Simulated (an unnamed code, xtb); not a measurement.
One start, two levels: H6O2Si3 (intended: SMILES O1[SiH2]O[SiH2][SiH2]1), force-field geometry of the drawing.

```xyz
11

O      0.1998    -0.8191     1.4524
Si    -1.0243     0.3709     1.1672
O     -0.5116     1.5984     0.0600
Si     0.3575     0.7510    -1.1477
Si     0.8998    -1.0917    -0.0863
H     -1.3806     1.0025     2.4459
H     -2.2268    -0.2895     0.6351
H     -0.5154     0.4571    -2.2938
H      1.5566     1.5062    -1.5388
H      0.2855    -2.2643    -0.7263
H      2.3593    -1.2215     0.0323
```
Charge 0, spin multiplicity 1.

With GFN2-xTB as run in xtb the first stationary point (minimum) lies 27.6 kcal/mol below the start; the intended bonds are there; point group C2v.

Question: What does PBE0/def2-TZVP, restricted in the unnamed code give from the same start?

Answer: The same connectivity: the first stationary point (minimum) lies 18.0 kcal/mol below the start; the intended bonds are there; point group C2v.
Distances (Å): O1–Si2 1.648, O1–Si5 1.665, Si2–O3 1.648, Si2–H6 1.480, Si2–H7 1.480, O3–Si4 1.665, Si4–Si5 2.362, Si4–H8 1.487, Si4–H9 1.487, Si5–H10 1.487, Si5–H11 1.487; angles (°): Si2–O1–Si5 122.3, O1–Si2–O3 106.0, O1–Si2–H6 109.9, O1–Si2–H7 109.9, O3–Si2–H6 109.9, O3–Si2–H7 109.9, H6–Si2–H7 111.1, Si2–O3–Si4 122.3, O3–Si4–Si5 94.7, O3–Si4–H8 109.9, O3–Si4–H9 109.9, Si5–Si4–H8 116.5, Si5–Si4–H9 116.5, H8–Si4–H9 108.3 (the first ones only).  Bonds are judged by distance (1.2 times the sum of covalent radii, 1.32 for bridging hydrogen, 1.5 where pieces are held stiffly; atoms across a flat four-ring of two O, N, S or halogen bridges, and doubly bridged s-block atoms, are not joined).
